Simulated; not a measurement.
The rutherfordium ion Rf33+, configuration [Kr] 4d10 4f14 5s2 5p(1/2: 1, 3/2: 4) 5d(3/2: 4, 5/2: 0) (not the ground configuration). Calculated with a radial shooting solver on a logarithmic mesh with Libxc functionals: Dirac Kohn-Sham, PBE, spin-unpolarised, spherical densities, finite nucleus; Fermi nuclear charge, rms radius 5.95 fm (estimated from 0.836 A^(1/3) + 0.57 fm).

Normalised radial functions P(r) = r R(r) (large component), r in bohr:

r           4d5/2   4f7/2    5d3/2
0.000816   0.0000  0.0000   0.0001
0.001054   0.0001  0.0000   0.0002
0.001373   0.0001  0.0000   0.0004
0.001787   0.0003  0.0000   0.0007
0.002327   0.0007  0.0000   0.0012
0.00303    0.0014  0.0000   0.0021
0.003946   0.0029  0.0000   0.0038
0.005097   0.0058  0.0001   0.0067
0.006637   0.0119  0.0001   0.0122
0.008642   0.0239  0.0004   0.0222
0.01125    0.0470  0.0011   0.0402
0.01465    0.0902  0.0028   0.0717
0.01908    0.1673  0.0070   0.1247
0.02465    0.2918  0.0168   0.2060
0.03209    0.4889  0.0400   0.3278
0.04179    0.7578  0.0905   0.4827
0.05441    1.0563  0.1931   0.6354
0.07085    1.2645  0.3831   0.7036
0.09226    1.1828  0.6945   0.5671
0.1192     0.6468  1.1130   0.1588
0.1552    -0.3624  1.5888  -0.4603
0.2021    -1.4606  1.9372  -0.9296
0.2631    -2.0574  1.9582  -0.7900
0.3426    -1.8414  1.5847   0.0759
0.4426    -1.1305  1.0001   1.1099
0.5763    -0.4459  0.4488   1.5813
0.7504    -0.1041  0.1311   1.1875
0.9771    -0.0125  0.0219   0.5025
1.272     -0.0006  0.0017   0.1100
1.657     0.0000  0.0001   0.0106

4d5/2: eigenvalue -2097.9 eV, 1 radial node at r = 0.142 bohr, <r> = 0.297 bohr, 90 % of the charge inside 0.437 bohr. 4f7/2: eigenvalue -1654.7 eV, 0 radial nodes, <r> = 0.281 bohr, 90 % of the charge inside 0.427 bohr. 5d3/2: eigenvalue -1059.2 eV, 2 radial nodes at r = 0.128, 0.336 bohr, <r> = 0.586 bohr, 90 % of the charge inside 0.829 bohr.

The calculation behind this needed 0.2 s on one thread (processor not recorded).
